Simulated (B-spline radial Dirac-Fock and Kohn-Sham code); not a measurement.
Diagram lines of Th²⁴⁺

System: Th²⁴⁺, configuration [Kr] 4d10 4f14 5s2 5p4.

The run's input, task.json:

```json
{"items": [{
  "Z": 90,
  "q": 24,
  "cfg": [[1, 0, 2], [2, 0, 2], [2, 1, 6], [3, 0, 2], [3, 1, 6], [3, 2, 10], [4, 0, 2], [4, 1, 6], [4, 2, 10], [4, 3, 14], [5, 0, 2], [5, 1, 4]],
  "A": 232,
  "rrms": 5.7848,
  "do": ["binding"]
}]}
```

Command: `python xray_run.py task.json out`

These are calculated numbers from a radial B-spline solver; the model is ΔSCF Dirac-Fock with Breit, self-energy and vacuum polarisation, finite nucleus, configuration average. A line energy is the difference of two single-hole energies; the list is a selection of electric-dipole transitions between resolved j subshells. The model has no electron correlation.

| line | energy (eV) | wavelength (Å) |
| --- | --- | --- |
| K-N2 | 108507.0 | 0.11426 |
| K-M3 | 105612.6 | 0.11740 |
| K-M2 | 104826.4 | 0.11828 |
| K-L3 | 93349.5 | 0.13282 |
| K-L2 | 89955.2 | 0.13783 |
| L2-O1 | 19490.3 | 0.63613 |
| L1-N2 | 19335.2 | 0.64124 |
| L2-N4 | 19013.9 | 0.65207 |
| L2-N1 | 18392.7 | 0.67409 |
| L1-M3 | 16440.8 | 0.75413 |
| L2-M4 | 16215.3 | 0.76461 |
| L3-O1 | 16096.0 | 0.77028 |
| L3-N5 | 15658.2 | 0.79182 |
| L1-M2 | 15654.6 | 0.79200 |
| L3-N4 | 15619.6 | 0.79377 |
| L3-N1 | 14998.4 | 0.82665 |
| L2-M1 | 14518.5 | 0.85397 |
| L3-M5 | 12980.2 | 0.95518 |
| L3-M4 | 12820.9 | 0.96704 |
| L3-M1 | 11124.2 | 1.1145 |
| M2-O1 | 4619.1 | 2.6842 |
| M2-N4 | 4142.7 | 2.9929 |
| M1-N2 | 4033.3 | 3.0740 |
| M3-O1 | 3832.8 | 3.2348 |
| M2-N1 | 3521.5 | 3.5208 |
| M3-N5 | 3395.0 | 3.6519 |
| M3-N4 | 3356.4 | 3.6939 |
| M4-N6 | 3171.7 | 3.9091 |
| M5-N7 | 3022.0 | 4.1027 |
| M5-N6 | 3012.4 | 4.1158 |
